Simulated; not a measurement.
Reactions of CH7NSi, SMILES `NC[SiH3]`.

Program: an electronic-structure code. Geometries: PBE0-D4/def2-TZVP. ΔE: electronic, gas phase. CBS: MP2 limit from def2 TZ/QZ plus the TZ coupled-cluster correction, frozen cores. This one scheme is used for every species. For As, Se outer-core shells are correlated without core-valence functions, which leaves a few kJ/mol of doubt a bond. Scalar relativity is left out up to krypton. One conformer a species, not always the lowest.

Order these by ΔE at CCSD(T)/CBS, lowest first. (Estimate.)
A. `NC[SiH3]` + `C=N` → `C=NC[SiH3]` + NH₃
B. `NC[SiH3]` + `[AsH3]` → `[SiH3]C[AsH2]` + NH₃
C. `NC[SiH3]` + `C#C[SeH]` → `C#C[SiH2]CN` + H₂Se
D. `NC[SiH3]` + `BSC(F)[SiH3]` → `B[SiH2]CN` + `FC([SiH3])S`
E. `NC[SiH3]` + `C=C(F)BCl` → `NC[SiH2]F` + `C=CBCl`
F. `NC[SiH3]` + `OCS` → `NCSCO` + SiH₄
G. `NC[SiH3]` + `CC#CNC` → `CN[SiH2]CN` + `C#CC`
H. `NC[SiH3]` + `[SiH3]P` → `[SiH3]P[SiH3]` + CH₃NH₂

E (-215.9 kJ/mol), G (-106.9 kJ/mol), C (-86.0 kJ/mol), B (-71.6 kJ/mol), H (-43.1 kJ/mol), A (-34.1 kJ/mol), F (+2.0 kJ/mol), D (+120.6 kJ/mol).

Largest T1 diagnostic: 0.014, for `BSC(F)[SiH3]`.

Wall-clock times of runs on species here (3 to 15 atoms): PBE0-D4/def2-TZVP relaxation (24 runs), 1.4 s to 1.7 min each; PBE0-D4/def2-TZVP vibrational analysis (20 runs), 4.5 s to 3.7 min each. They ran on 2 to 4 threads of various AMD EPYC, Arm Neoverse and Intel Xeon processors (where recorded). Some hosts were shared with other jobs. The program was a development build.
